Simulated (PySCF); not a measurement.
**Static response to an electric field**

C5H7F3O.
Geometry (GFN2-xTB, Å), atoms numbered from 1 in this order:
```
atom  x, y, z in Å
F1     2.217    0.638    1.268
C2     1.520    0.700    0.107
F3     2.445    0.696   -0.884
C4     0.598   -0.511   -0.020
C5    -0.189   -0.466   -1.345
O6    -1.550   -0.191   -1.017
C7    -1.639    0.214    0.285
F8    -1.464    1.595    0.367
C9    -0.503   -0.466    1.047
H10    0.992    1.663    0.077
H11    1.215   -1.407    0.056
H12    0.194    0.313   -2.013
H13   -0.171   -1.423   -1.869
H14   -2.649    0.028    0.663
H15   -0.214    0.097    1.931
H16   -0.808   -1.470    1.335
```

Level: B3LYP/def2-SVPD (PySCF), static field, nuclei fixed, core orbitals frozen in the response. The polarisability tensor in these axes (au):

```
x   67.01  0.42 -1.84
y    0.42 58.57  1.41
z   -1.84  1.41 63.68
```

**Question.** What are the eigenvalues, a third of the trace, and Δα (Δα² = ½Σ(αi − αj)² over the three pairs)?

**Answer.** Principal values 58.12, 63.31 and 67.83 au; mean 63.09 au = 9.35 Å³ = 10.40 × 10⁻⁴⁰ C²·m²/J; Δα = 8.42 au (13 % of the mean).

**Question.** What is the dipole moment, and where does it point?

**Answer.** (-0.96, -2.18, 0.54) D, 2.44 D in size, pointing from the negative to the positive side. Measured along this direction, the outermost atoms are H10 and F3 at the negative end and H16 at the positive end.

**Question.** Along which axes do the principal values lie, and how far do the nuclei extend along each?

**Answer.** Largest value along (0.91, -0.02, -0.41), where the nuclei span 5.26 Å; middle along (0.40, 0.29, 0.87), 4.28 Å; least along (-0.10, 0.96, -0.28), 3.26 Å. The response follows the extents in order.

**Question.** What would n − 1 = 2πNα be for an ideal gas of these molecules at 273.15 K and 1 atm, electronic part alone?

**Answer.** N = p/kT = 2.6868 × 10¹⁹ cm⁻³, so n − 1 = 2π × N × 9.35 × 10⁻²⁴ cm³ = 1578 × 10⁻⁶ at long wavelengths.

**Question.** Give the eigenvalues of the traceless quadrupole moment Θ = ½Σq(3rr − r²1), origin at the centre of nuclear charge.

**Answer.** -10.61, 3.43, 7.18 D·Å. The values depend on the origin, since the dipole doesn't vanish. The electronic extent ⟨r²⟩ about the same centre is 1131 bohr², a root-mean-square distance of 2.10 Å for the 72 electrons.

**Question.** Molar refractivity from α?

**Answer.** Lorentz–Lorenz: R = (4π/3)N_A α = 2.5225 cm³/(mol·Å³) × 9.35 Å³ = 23.6 cm³/mol, in the limit of long wavelengths.

**Question.** Form Σ f/ω² (atomic units) for the 8 lowest TDDFT singlets, given as eV and f, and set it beside the mean polarisability, which is this sum over all singlets: 7.66, 0.0013; 8.41, 0.0103; 8.50, 0.0109; 8.53, 0.0108; 8.76, 0.0021; 8.95, 0.0056; 8.98, 0.0041; 9.18, 0.0177.

**Answer.** They add up to 0.61 au, 1.0 % of the 63.09 au; the largest single term is 0.16 au, from the state at 9.18 eV. Terms in order: 0.02, 0.11, 0.11, 0.11, 0.02, 0.05, 0.04, 0.16 au. Higher excitations give the rest. The strengths listed sum to 0.063.

Isolated species at its GFN2-xTB geometry (one conformer only).

The run behind these numbers computed excited states as well. Time: 1.9 min (grids of density and orbitals included); peak memory 0.97 GiB. Hardware: one thread of an Arm Neoverse N1, no GPU, shared host with 64 logical CPUs at a one-minute load of 60.
